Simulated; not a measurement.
Reactions of `C[O][GeH]([Cl])[O]C`.

Gas-phase electronic energies from the program, PBE0-D4/def2-TZVP geometries. CCSD(T)/CBS is the MP2 limit (def2-TZVPP, def2-QZVPP) plus CCSD(T) − MP2 in def2-TZVPP, frozen cores. This one scheme is used for every species. Functionals use def2-TZVPP. Elements past krypton have def2 core potentials. For Ge, Mo, Se outer-core shells are correlated without core-valence functions, which leaves a few kJ/mol of doubt a bond. Scalar relativity is left out up to krypton. One conformer a species, not always the lowest. Close contacts that the SMILES don't draw, and that count in the energies: Se···B 2.35 Å in `CBC[SeH]`.

```
                                                                                           reaction  CCSD(T)/CBS(def2) (kcal/mol)
                    `C[O][GeH]([Cl])[O]C` + `[SH][Zn][SH]` → `C[O][GeH]([SH])[O]C` + `[SH][Zn][Cl]`                          -1.8
                    `C[O][GeH]([Cl])[O]C` + `CS[SiH](N)F` → `C[O][GeH]([NH2])[Cl]` + `CO[SiH](F)SC`                             ?
`C[O][GeH]([Cl])[O]C` + `[F][Mo]([F])(=[S])=[S]` → `C[O][GeH]([F])[O]C` + `[F][Mo](=[S])(=[S])[Cl]`                             ?
                                 `C[O][GeH]([Cl])[O]C` + `BCBF` → `BCB(C)F` + `C[O][GeH]([OH])[Cl]`                             ?
                              `C[O][GeH]([Cl])[O]C` + `CBC[SeH]` → `C[O][GeH]([Cl])[SeH]` + `CBCOC`                           9.7
                    `C[O][GeH]([Cl])[O]C` + `[OH][Ge][SH]` → `C[S][Ge][OH]` + `C[O][GeH]([OH])[Cl]`                         -10.2
                                   `C[O][GeH]([Cl])[O]C` + `C#CO` → `C#COC` + `C[O][GeH]([OH])[Cl]`                          -3.2
                   `C[O][GeH]([Cl])[O]C` + `CNC(N)[SiH3]` → `C[NH][GeH]([Cl])[O]C` + `COC(N)[SiH3]`                           7.4
                                   `C[O][GeH]([Cl])[O]C` + `OCCO` → `COCCO` + `C[O][GeH]([OH])[Cl]`                          -3.9
           `C[O][GeH]([Cl])[O]C` + `O[SiH](Cl)[GeH3]` → `C[O][GeH]([OH])[Cl]` + `CO[SiH](Cl)[GeH3]`                           1.5
```

(1) Fill in the missing values. (Best estimate.)

Largest T1 diagnostic: 0.025, for `[F][Mo]([F])(=[S])=[S]`.

## Answers

(1) The program gave: `C[O][GeH]([Cl])[O]C` + `CS[SiH](N)F` → `C[O][GeH]([NH2])[Cl]` + `CO[SiH](F)SC`: -3.2 kcal/mol; `C[O][GeH]([Cl])[O]C` + `[F][Mo]([F])(=[S])=[S]` → `C[O][GeH]([F])[O]C` + `[F][Mo](=[S])(=[S])[Cl]`: -3.4 kcal/mol; `C[O][GeH]([Cl])[O]C` + `BCBF` → `BCB(C)F` + `C[O][GeH]([OH])[Cl]`: -26.1 kcal/mol.

Wall times of runs on species here (4 to 15 atoms): PBE0-D4/def2-TZVPP single point (27 runs), 0.45 to 13 s each on 2 to 4 threads, plus one NVIDIA H100 GPU for 5 of the runs; CCSD(T)/def2-TZVPP single point (25 runs), 2.7 s to 17 min each on 2 to 4 threads, plus one NVIDIA H100 GPU for 11 of the runs; CCSD(T)/def2-QZVPP single point (4 runs), 15 to 71 s each on 2 to 4 threads, plus one NVIDIA H100 GPU for 3 of the runs; PBE0-D4/def2-TZVP vibrational analysis (9 runs), 10 s to 3.1 min each on 2 to 4 threads. They ran on various AMD EPYC, Arm Neoverse and Intel Xeon processors (where recorded). Some hosts and some GPUs were shared, so the times are rough. The program was a development build.
